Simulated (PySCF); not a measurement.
Computed with PBE0-D3(BJ)/def2-TZVP // PBE0-D3(BJ)/def2-SVP (PySCF). All species are isolated molecules in the gas phase. Delta-SCF ions had no search for a lower state. 

Reference species: [Ga(H)3(NCH)] (neutral, multiplicity 1).

- vertical ionisation energy (Delta-SCF) = 9.89 eV
- S1 oscillator strength = 0.000

Changed species: [Ga(H)3(CH3CN)] (adduct with CH3CN; the reference has adduct with NCH).

### Question
Give the shifts of the vertical ionisation energy (Delta-SCF) and S1 oscillator strength.

### Answer
the vertical ionisation energy (Delta-SCF) falls by 0.36 eV, to 9.53 eV; the S1 oscillator strength hardly moves.
